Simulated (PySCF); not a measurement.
CH4O, charge +1, doublet, geometry from GFN2-xTB (a state made from the parent by changing its charge; the spin is typed, not shown lowest); CCSD/def2-SVP (PySCF).

A correct input:

The PySCF input:
```python
from pyscf import gto, scf, cc

mol = gto.M(
    atom='''
C    -0.08203668    0.60493218    0.11482401
O     0.06067739   -0.68366516   -0.17494028
H    -1.18198643    0.86214509    0.11391237
H     0.62482878   -1.22970011    0.41246267
H     0.43910736    0.99198948    0.99712096
H     0.12485126    1.21529375   -0.81291782
''',
    basis='def2-svp',
    charge=1,
    spin=1,
    verbose=4,
)

mf = scf.UHF(mol)
mf.kernel()

mycc = cc.CCSD(mf)
mycc.kernel()
print('E(CCSD) = %.10f' % mycc.e_tot)
mf.analyze()
```

It converges to -114.93395 Eh.

Edit:
```diff
 mf = scf.UHF(mol)
+mf.max_cycle = 2
 mf.kernel()
```

Predict the outcome of the edited job.

The correlated step ran on an unconverged SCF. The run doesn't converge: `SCF not converged.`.

Edit:
```diff
     charge=1,
-    spin=1,
+    spin=2,
 )
```

What happens when this is run?

spin was given the multiplicity 2S+1, but PySCF reads 2S. The program stops before any SCF cycle: `RuntimeError: Electron number 17 and spin 2 are not consistent`.

Edit:
```diff
 mf = scf.UHF(mol)
+mf.max_cycles = 200
+mf.conv_tol = 1e-2
 mf.kernel()
```

What does the program do after this edit?

mf.max_cycles is no attribute (max_cycle is), and conv_tol is loose. The run ends without an error, but with the wrong result: -114.93359 Eh against -114.93395 Eh for the correct input (0.225 kcal/mol).

Edit:
```diff
 ''',
-    basis='def2-svp',
+    basis='def2-spv',
     charge=1,
```

Predict the outcome of the edited job.

The basis name is misspelt as def2-spv. The program stops before any SCF cycle: `pyscf.lib.exceptions.BasisNotFoundError: def2-spv`.
